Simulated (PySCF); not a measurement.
Input for PySCF:
```python
from pyscf import gto, scf, dft

mol = gto.M(
    atom='''
Si    0.000000    0.000000    0.000000
''',
    basis='6-31g*',
    charge=0,
    spin=2,
    verbose=4,
)

mf = dft.UKS(mol)
mf.xc = 'm06'
mf.kernel()
```

Q: Give the number of basis functions at the level M06/6-31G*.

A: 18

Q: Give the <S^2> at the level M06/6-31G*.

A: 2.001

Q: Give the HOMO energy at the level M06/6-31G*.

A: -5.06 eV

Q: Predict the total energy from M06/6-31G*.

A: -578.664368 Ry

These values belong to the state on which the SCF converged, which isn't shown to be the lowest.
